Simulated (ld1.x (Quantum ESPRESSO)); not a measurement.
# Ra (Z = 88): excitation energies, all-electron against TM

- Element: radium (Ra)
- Generator: ld1.x (Quantum ESPRESSO) 7.5
- Type: norm-conserving Troullier–Martins (Kleinman–Bylander form)
- Functional: LDA (PZ)
- Relativity: scalar-relativistic
- Frozen core: [Xe] 4f14 5d10
- Valence charge: 10
- Reference configuration: 6s2 6p6 6d0 7s2 7p0
- Partial waves: 6s (bound): rc 2.40 bohr; 6p (bound): rc 2.20 bohr; 6d (bound, empty): rc 4.20 bohr
- Local potential: all-electron potential smoothed inside 1.80 bohr (lloc = -2)
- Core correction: Bessel-smoothed model core inside 2.25 bohr

Occupied shells without a wave of their own: 7s. They enter only through the test configuration that unscreens the potential, and ld1.x also counts them in the model core charge.

Energies are relative to the spin-unpolarised reference configuration 6s2 6p6 6d0 7s2 7p0; without spin polarisation the order of configurations can differ from experiment. Spin-polarised rows fill each open shell by Hund’s rule, majority spin first. Not all tests gave a result: 1 of 9 tests not solved or not reliable. Left out of the table: 6s2 6p6 6d0 7s0 7p2 (solver errors, printed error -11.4 eV). The frozen-core shift is the all-electron ΔE with the core orbitals held at their reference shape minus the fully relaxed ΔE.

ld1.x takes every shell without a wave as core, so the model core holds the 7s electrons as well and exchange and correlation see them twice. This cancels in the reference configuration, but the file is broken for other ones, and its errors say nothing about a proper core correction.

| valence configuration | charge | ΔE all-electron (eV) | error AE − PS (meV) | frozen-core shift (meV) |
| --- | --- | --- | --- | --- |
| 6s2 6p6 6d0 7s1 7p0 | +1 | 5.646 | -785 | +0.8 |
| 6s2 6p6 6d0 7s0 7p0 | +2 | 16.002 | -2517 | +2.7 |
| 6s2 6p6 6d0 7s1.5 7p0 | +0.5 | 2.255 | -308 | +0.4 |
| 6s2 6p6 6d0.5 7s1.5 7p0 | 0 | 0.999 | -236 | +1.6 |
| 6s2 6p6 6d1 7s0 7p0 | +1 | 7.325 | -1528 | +4.4 |
| 6s2 6p6 6d1 7s1 7p0 | 0 | 2.009 | -478 | +3.0 |
| 6s2 6p6 6d0 7s1 7p0 (spin-polarised) | +1 | 5.509 | -825 | +0.8 |
| 6s2 6p6 6d0 7s1.5 7p0 (spin-polarised) | +0.5 | 2.228 | -313 | +0.4 |

Levels in the configuration 6s2 6p6 6d0 7s1 7p0:

```
level  all-electron (eV)  pseudo (eV)
   6s            -40.929      -41.516
   6p            -22.375      -22.877
   7s             -7.960       -9.114
```

These tests converged, but a pseudo level misses the all-electron one widely, so the file describes the atom poorly there or has found another state: 6s2 6p6 6d0 7s1 7p0: empty 7p by 2.9 eV; 6s2 6p6 6d0 7s0 7p0: empty 7p by 3.5 eV; 6s2 6p6 6d1 7s0 7p0: empty 7p by 2.5 eV.

The potential misses its own reference levels by up to 0.5 eV.

Timing: the run behind this took 4.4 s of wall time on one thread (processor not recorded).
